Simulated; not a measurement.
A made-up structure of CH3OSSi (charge -1), closed shell:

```tsv
atom	x (Å)	y (Å)	z (Å)
C1	-0.8116	1.0674	0.8758
Si2	0.5080	-0.1620	0.1989
O3	2.0639	-0.7375	0.6912
S4	-0.2534	-1.1482	-1.9140
H5	-0.6617	1.6823	1.9128
H6	-1.8476	1.2626	0.2706
H7	1.0024	-1.9646	-2.0353
```

It is relaxed with PBE-D4/def2-SVPD and then PBE0-D4/def2-TZVPD. Atoms count as bonded within 1.22 times the sum of their covalent radii (H–H: 0.88 Å). The end point is not checked to be a true minimum.

Problem. Does its bonding change? (A judgement: the text doesn't fix the answer.)

Solution. The calculation gives: No: no bond forms or breaks.

Where it ends: The first stage lowers the energy by 1.51 eV in 7 steps. It ends as CH₃OSSi ([CH2][Si]([O])[SH]), total charge -1:
| atom | x (Å) | y (Å) | z (Å) |
| --- | --- | --- | --- |
| C1 | -0.7246 | 0.9530 | 0.7820 |
| Si2 | 0.4537 | -0.1447 | 0.1777 |
| O3 | 1.8429 | -0.6583 | 0.6173 |
| S4 | -0.2264 | -1.0251 | -1.7088 |
| H5 | -0.5906 | 1.5019 | 1.7078 |
| H6 | -1.6496 | 1.1275 | 0.2415 |
| H7 | 0.8947 | -1.7542 | -1.8175 |

Labels in which every atom is bracketed show which atoms are joined, not bond orders.

For scale, one of the runs: PBE0-D4/def2-TZVPD relaxation, 193 basis functions, launched by `dft run in.yaml --threads 2 --pin off --events-out ev --progress --plain --max-ram 4352MiB`. Hardware: 2 CPU threads of an Arm Neoverse V1, shared host. Wall time about 43 s.
